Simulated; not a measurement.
Values are calculated unless marked as measured or tabulated.
All-electron atom: At LXXX in 1s1 2s2 2p3 (not the ground configuration).

Code: a radial shooting solver on a logarithmic mesh with Libxc functionals. Model: scalar-relativistic Kohn-Sham, BLYP, spin-polarised, spherical densities, finite nucleus; open shells are filled with parallel spins first (spin-orbit coupling, left out, can overturn this in heavy ions); Fermi nuclear charge, rms radius 5.5391 fm.

Energy parts (eV):
| part | energy |
|---|---|
| total | -237986.75 |
| kinetic | 284569.59 |
| electron-nucleus | -529118.48 |
| Hartree | 9065.20 |
| exchange-correlation | -2503.06 |

Orbitals (lengths in bohr, moments of r in powers of bohr; <r^-3> diverges for s and p1/2; r(max) is where P^2 peaks; r(90%) holds 90 % of the orbital's charge):
| orbital | occ. | eigenvalue (eV) | r(max) | <r^-3> | <r> | r(90%) |
|---|---|---|---|---|---|---|
| 1s up | 1 | -106625.7 | 0.009251 | - | 0.01517 | 0.0279 |
| 1s down | 0 | -105985.0 | 0.009262 | - | 0.01520 | 0.0279 |
| 2s up | 1 | -26108.06 | 0.05295 | - | 0.06199 | 0.0961 |
| 2s down | 1 | -25948.55 | 0.05312 | - | 0.06221 | 0.0965 |
| 2p up | 3 | -23651.31 | 0.04389 | 38150 | 0.05603 | 0.0910 |
| 2p down | 0 | -23468.97 | 0.04415 | 37470 | 0.05634 | 0.0915 |

The highest occupied level is 2p up at -23651 eV. The configuration is held as typed, so some empty levels lie below it. The spin density at the nucleus is 1624902 e/bohr^3 (1s 1622550, 2s 2353). The density falls to 0.001 e/bohr^3 at r = 0.26 bohr. Spin moment in Bohr magnetons: 4. The electron density at the nucleus is 2.127e+06 e/bohr^3 (large components only). Summed over all electrons, <r^2> = 0.02091 bohr^2, which gives a Langevin (diamagnetic) susceptibility term of -0.0166 x 10^-6 cm^3/mol.

The run behind this needed 0.07 s of wall time on one thread (processor not recorded).
